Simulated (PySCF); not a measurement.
Ga(F)(OH)2(SH2) (FGaH4O2S), SMILES S.[OH][Ga]([OH])[F] (of its parts, which are bonded in the computed structure), neutral, multiplicity 1.

Coordinates come from a B3LYP-D3(BJ)/def2-SVP optimisation. The structure was generated by enumeration; whether it is a known compound was not checked. Other conformers were not sampled.

Vertical ionisation energy (IE) and electron affinity (EA) in eV. Rows of orbital energies are one-electron estimates. Where ΔSCF, EOM or ADC give a negative EA the extra electron is unbound and the value depends on the basis.

| level | IE | EA |
|---|---|---|
| −ε(HOMO), −ε(LUMO), M06-2X/def2-TZVP (PySCF) | 10.12 | -0.35 |
| −ε(HOMO), −ε(LUMO), PBE/def2-TZVP (PySCF) | 6.87 | 1.45 |
